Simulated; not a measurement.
Values are calculated unless marked as measured or tabulated.
The plutonium ion Pu58+, 36 electrons, occupied as [Kr]. Level of theory: Dirac Kohn-Sham, PBEsol, spin-unpolarised, spherical densities, finite nucleus; Fermi nuclear charge, rms radius 5.8948 fm (a radial shooting solver on a logarithmic mesh with Libxc functionals).

Radial electron density D(r) = 4 pi r^2 rho(r):

r (bohr),D(r) (e/bohr)
0.0009653,24.61
0.001227,33.33
0.00156,44.51
0.001967,57.87
0.002501,74.30
0.003179,92.81
0.004042,112.0
0.005097,129.1
0.006479,142.2
0.008237,147.8
0.01039,144.9
0.01321,136.3
0.01679,129.8
0.02134,134.8
0.02691,153.3
0.03421,175.2
0.04349,178.5
0.05485,157.5
0.06973,136.2
0.08864,145.8
0.1127,164.6
0.1421,140.4
0.1807,82.57
0.2297,52.01
0.2896,44.26
0.3682,24.39
0.4681,5.894
0.595,0.5231
0.7504,0.01588

D(r) has 3 maxima, at r = 0.00850, 0.0398, 0.115 bohr, and minima at 0.0175, 0.0732 bohr, inside which lie 2.08, 10.80 electrons.

Time and hardware: the run behind this needed 0.11 s of wall time on one thread (processor not recorded).
